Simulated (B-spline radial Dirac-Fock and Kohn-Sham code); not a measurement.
**Widths and yields of inner-shell holes in Eu**

System: atomic europium in the configuration 1s2 2s2 2p6 3s2 3p6 3d10 4s2 4p6 4d10 4f7 5s2 5p6 5d2 (not the ground configuration).

Method: one-electron (LDA, Dirac) transition rates at Dirac-Fock energies. Computed with an atomic code on a B-spline grid.

Partial widths are in eV. Coster-Kronig decay leaves a hole in the same principal shell; its rates are the weakest part of the model, often 1.5 to 2.5 times too large and more for N holes. Holes without an open Auger channel, or with an unreliable SCF state, are not listed.

| hole | radiative | Auger | Coster-Kronig | total | fluorescence yield | lifetime (fs) |
| --- | --- | --- | --- | --- | --- | --- |
| K | 19.1 | 1.38 | 0 | 20.5 | ? | ? |
| L1 | 0.370 | 1.71 | 2.50 | 4.58 | 0.0807 | 0.144 |
| L2 | 0.621 | 2.57 | 0.622 | 3.82 | 0.163 | 0.172 |
| L3 | 0.574 | 3.06 | 0 | 3.63 | 0.158 | 0.181 |
| M1 | 0.0118 | 0.684 | 15.4 | 16.1 | 0.000735 | 0.0410 |
| M2 | 0.0121 | 0.762 | 7.06 | 7.83 | 0.00154 | 0.0841 |
| M3 | 0.0123 | 0.841 | 7.23 | 8.09 | 0.00152 | 0.0814 |
| M4 | 0.00614 | 0.961 | 0.370 | 1.34 | 0.00459 | 0.492 |
| M5 | 0.00580 | 0.982 | 0 | 0.988 | 0.00587 | 0.666 |
| N1 | 0.000341 | 0.0768 | 10.6 | 10.6 | 3.20e-05 | 0.0618 |
| N2 | 0.000682 | 0.0776 | 7.84 | 7.92 | 8.61e-05 | 0.0831 |
| N3 | 0.000492 | 0.0813 | 6.82 | 6.90 | 7.13e-05 | 0.0954 |
| N4 | 0.000292 | 0.0861 | 2.05 | 2.14 | 0.000136 | 0.308 |
| N5 | 0.000269 | 0.0917 | 2.03 | 2.12 | 0.000126 | 0.310 |

Task: What are the fluorescence yield and the lifetime of the K hole?

Result: The yield is the radiative width over the total, 0.933, and the lifetime is ħ/Γ = 0.0322 fs.
